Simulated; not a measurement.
Q: Spin polarisation of the 3d9 shell in Ni+. Start: [Ar] 3d(up 4.5, down 4.5); electrons of 3d are moved from spin down to spin up, other shells keep equal spins. Method: non-relativistic Kohn-Sham, SCAN, spin-polarised, spherical densities, point nucleus; meta-GGA in the generalised Kohn-Sham scheme; computed with a radial shooting solver on a logarithmic mesh with Libxc functionals. Estimate the energy gained and the exchange splitting at a moment of 1 Bohr magnetons.

A: At moment 1 the spin-polarisation energy is -0.311 eV and the 3d exchange splitting 1.244 eV, that is 1.244 eV per Bohr magneton; E = -I m^2/4 would give I = 1.245 eV.

Cost: of two timed runs behind this, the shorter needed 0.12 s of wall time and the longer 0.13 s, on one thread (processor not recorded).
